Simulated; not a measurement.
Species: Si10H16 nanodot (charge 0, multiplicity 1).

**Question.** Give a relaxed geometry from the program with PBE-D3(BJ)/def2-SVP.

**Answer.** the end point of this relaxation.
Cartesian coordinates (Å) in one orientation:
```xyz
26

Si    -1.362    -1.362    -1.362
Si    -1.362     1.362     1.362
Si     1.362    -1.362     1.362
Si     1.362     1.362    -1.362
Si    -2.717     0.000     0.000
Si     0.000    -2.717     0.000
Si     0.000     0.000    -2.717
Si     0.000     0.000     2.717
Si     0.000     2.717     0.000
Si     2.717     0.000     0.000
H     -2.235    -2.235    -2.235
H     -2.235     2.235     2.235
H      2.235    -2.235     2.235
H      2.235     2.235    -2.235
H     -3.602     0.864    -0.864
H     -3.602    -0.864     0.864
H      0.864    -3.602    -0.864
H     -0.864    -3.602     0.864
H      0.864    -0.864    -3.602
H     -0.864     0.864    -3.602
H      0.864     0.864     3.602
H     -0.864    -0.864     3.602
H      0.864     3.602     0.864
H     -0.864     3.602    -0.864
H      3.602     0.864     0.864
H      3.602    -0.864    -0.864
```
